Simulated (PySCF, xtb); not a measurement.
C3H7BeI, SMILES C[CH](C)[Be][I]. The values are those of a single conformer.

Harmonic wavenumbers (cm⁻¹) from xtb with GFN2-xTB at its own minimum, in rising order: 40, 61, 216, 218, 233, 235, 354, 416, 896, 944, 954, 997, 1004, 1092, 1170, 1270, 1308, 1417, 1431, 1505, 1516, 1517, 1524, 2855, 2978, 2982, 3009, 3014, 3021, 3021.

### Question
What does B3LYP-D3(BJ)/def2-SVP (PySCF) give at its own minimum? (Estimate from the structure and the level; the computed values follow.)

### Answer
73, 98, 229, 232, 263, 365, 390, 433, 853, 915, 958, 982, 989, 1069, 1177, 1260, 1301, 1385, 1404, 1458, 1475, 1476, 1484, 2960, 2998, 2999, 3068, 3068, 3090, 3090. Paired by order, the mean absolute difference is 36 cm⁻¹ and the zero-point energies are 58.9 and 59.4 kcal/mol.
